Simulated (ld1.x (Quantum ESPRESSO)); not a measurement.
## Configuration tests for carbon (ultrasoft)

ld1.x (Quantum ESPRESSO) 7.5 input, shortened:

```
&input
   title='C', zed=6., rel=1, dft='PZ', iswitch=3,
   config='[He] 2s2 2p2 3d-2'
 /
 &inputp
   pseudotype=3, tm=.true., lloc=-1, rcloc=1.00,
   nlcc=.false.
 /
6
2S  1  0   2.00   0.00  0.70  0.85  0.0
2S  1  0   0.00   1.70  0.70  0.85  0.0
2P  2  1   2.00   0.00  1.35  1.50  0.0
2P  2  1   0.00   0.15  1.35  1.50  0.0
3D  3  2  -2.00   0.35  1.35  1.45  0.0
3D  3  2  -2.00   0.65  1.35  1.45  0.0
 &test
   configts(1)='2s2 2p2'
 /
```

Energies are relative to the spin-unpolarised reference configuration 2s2 2p2; without spin polarisation the order of configurations can differ from experiment. Not all tests gave a result: test run stopped at test 4 of 9 (negative rho).

Its overlap operator is not positive definite in a basis up to 400 Ry (lowest eigenvalue d -35.69), so the file is unfit for use: the generalised eigenproblem breaks down once the basis is large enough, and its test numbers describe a broken file.

| valence configuration | charge | ΔE all-electron (eV) | error AE − PS (meV) |
| --- | --- | --- | --- |
| 2s2 2p1 | +1 | 10.988 | +11 |
| 2s2 2p0 | +2 | 35.247 | +124 |
| 2s1 2p0 | +3 | 83.217 | +335 |

Levels in the configuration 2s2 2p1:

```json
{"level": "2s", "all-electron (eV)": "-25.607", "pseudo (eV)": "-25.602"}
{"level": "2p", "all-electron (eV)": "-17.122", "pseudo (eV)": "-17.088"}
```

Note: ghost state, extra bound levels that the all-electron valence spectrum of the same l lacks: s at -23.2 eV (d not tested). A true bound ghost makes a file unfit for plane-wave use.

The run behind this took 0.61 s (wall time) on one thread (processor not recorded).
